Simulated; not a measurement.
Values are calculated unless marked as measured or tabulated.
The lead ion Pb20+, 62 electrons, occupied as [Kr] 4d10 4f14 5s2. Code: a radial shooting solver on a logarithmic mesh with Libxc functionals. Model: non-relativistic Kohn-Sham, LDA (Slater exchange, Perdew-Wang correlation), spin-unpolarised, spherical densities, point nucleus; relativity is left out, which matters for an element this heavy.

Normalised radial functions P(r) = r R(r), r in bohr:

```
   r/bohr * 3p, o 4p, + 4d (the largest magnitude, 2.56, reaches the edge; | marks zero, & curves that meet)
 0.001773                             &
 0.002015                             &
 0.002309                             &
 0.002624                             &
 0.003006                             &
 0.003417                             &*
 0.003914                             &*
 0.004485                             +&
 0.005097                             +&
 0.005839                             +o*
 0.006637                             +o*
 0.007604                             +o *
 0.008642                             + o*
 0.009901                             + o *
  0.01134                             + o  *
  0.01289                             +  o  *
  0.01477                             +   o  *
  0.01679                             +   o   *
  0.01923                             |+   o    *
  0.02186                             |+    o    *
  0.02504                             |+    o      *
  0.02869                             | +    o      *
  0.03261                             | +     o      *
  0.03736                             |  +    o       *
  0.04246                             |   +   o       *
  0.04865                             |    + o       *
  0.05529                             |     &      *
  0.06335                             |   o  + *
  0.07258                             |o  *    +
  0.08249                           o*|         +
   0.0945                     *  o    |          +
   0.1074               *     o       |          +
   0.1231         *         o         |         +
   0.1399    *             o          |       +
   0.1602  *                o         |     +
   0.1836  *                   o      | +
   0.2086    *                     +o |
    0.239         *           +       |   o
   0.2717             *   +           |         o
   0.3113             +    *          |              o
   0.3538           +          *      |                 o
   0.4053           +             *   |                  o
   0.4643            +              * |                 o
   0.5278               +            *|              o
   0.6046                  +          *          o
   0.6872                     +       *       o
   0.7873                        +    *   o
   0.8948                          +  * o
    1.025                            +*o
    1.175                            +&
    1.335                             &
    1.529                             &
    1.738                             &
    1.991                             &
    2.263                             &
    2.593                             &
```

3p: eigenvalue -3397.0 eV, 1 radial node at r = 0.0802 bohr, <r> = 0.186 bohr, 90 % of the charge inside 0.276 bohr. 4p: eigenvalue -1046.2 eV, 2 radial nodes at r = 0.0757, 0.220 bohr, <r> = 0.426 bohr, 90 % of the charge inside 0.614 bohr. 4d: eigenvalue -856.43 eV, 1 radial node at r = 0.193 bohr, <r> = 0.428 bohr, 90 % of the charge inside 0.633 bohr.

Time and hardware: the run behind this took 0.1 s on one thread (processor not recorded).
